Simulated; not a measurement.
Q: Coherent X-ray form factor from a spherical all-electron density. Calculated with a radial shooting solver on a logarithmic mesh with Libxc functionals: Dirac Kohn-Sham, LB94 model potential, spin-unpolarised, spherical densities, finite nucleus; Fermi nuclear charge, rms radius of each element as measured or else 0.836 A^(1/3) + 0.57 fm.

sin(theta)/lambda (1/angstrom)  f0 (electrons)
0.05                                    59.919
0.1                                     59.676
0.15                                    59.275
0.2                                     58.720
0.25                                    58.018
0.3                                     57.176
0.4                                     55.115
0.5                                     52.625
0.6                                     49.809
0.8                                     43.629
1                                       37.378
1.25                                    30.378
1.5                                     24.835
2                                       18.043

The species is in the configuration that NIST lists as its ground one. Which atom or ion scatters so?

A: The plutonium ion Pu34+, [Kr] 4d10 4f14. Extrapolating in s^2 from the first two rows gives f0(0) = 60.0, near the electron count 60; among species with that count, the fall with angle is slower the higher Z, and the table is that of Z = 94.

The run behind this needed 0.13 s on one thread (processor not recorded).
